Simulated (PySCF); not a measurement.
C3H3BrF2, SMILES FC(F)/C=C\Br. Heavy atoms are numbered as in [F:1][CH:2]([F:3])/[CH:4]=[CH:5]\[Br:6]. Hydrogens are named by the atom that carries them.

Geometry optimised at B3LYP-D3(BJ)/def2-SVP. The structure was generated by enumeration; whether it is a known compound was not checked. One conformer was computed; it need not be the lowest.

Level of theory: PBE/def2-TZVP run with PySCF.

ESP charges are fitted to the potential on shells at 1.4 to 2.0 van der Waals radii. Atomic charges (e), one atom of each kind:

| atom | IAO | ESP fit | Löwdin | meta-Löwdin | Mulliken |
|---|---|---|---|---|---|
| F1 | -0.29 | -0.21 | 0.17 | -0.28 | -0.16 |
| C2 (CH) | 0.42 | 0.38 | -0.49 | 0.42 | 0.24 |
| C4 (CH) | -0.19 | -0.14 | -0.19 | -0.15 | -0.17 |
| C5 (CH) | -0.20 | -0.29 | -0.40 | -0.13 | -0.08 |
| Br6 | 0.04 | 0.00 | 0.33 | -0.01 | -0.04 |
| H on C2 | 0.15 | 0.07 | 0.12 | 0.12 | 0.08 |
| H on C4 | 0.18 | 0.17 | 0.16 | 0.15 | 0.14 |
| H on C5 | 0.18 | 0.23 | 0.14 | 0.15 | 0.15 |

Problem. Give the Mayer and Wiberg (Löwdin basis) orders of the bonds. (Estimate from the structure and the level; the computed values follow.)

Solution. 
```csv
bond,Mayer,Wiberg
F1–C2,1.11,1.73
C2–F3,1.11,1.73
C2–C4,1.00,1.21
C4–C5,1.89,2.10
C5–Br6,1.10,1.65
```
